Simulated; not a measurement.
Coulomb parameter of the 4f shell of the samarium ion Sm2+ in the model configuration [Xe] 4f5 6s1, as a second difference U = [E(n + 1) + E(n - 1) - 2 E(n)] / (1)^2 with all orbitals relaxed. "Bare": the charge of the atom changes with n. "Screened": the 6s shell takes up the change at fixed total charge, which measures U(4f,4f) + U(6s,6s) - 2 U(4f,6s). Method: scalar-relativistic Kohn-Sham, r2SCAN, spin-unpolarised, spherical densities, finite nucleus; meta-GGA in the generalised Kohn-Sham scheme; Fermi nuclear charge, rms radius 5.0819 fm; computed with a radial shooting solver on a logarithmic mesh with Libxc functionals. Estimate both.

Answer. U(bare) = 17.096 eV, U(screened by 6s) = 6.883 eV, against the Slater integral F0(4f,4f) = 27.843 eV with frozen orbitals.

Time and hardware: 5 timed runs behind this needed 0.11 to 0.13 s of wall time each (median 0.12 s), on one thread (processor not recorded).
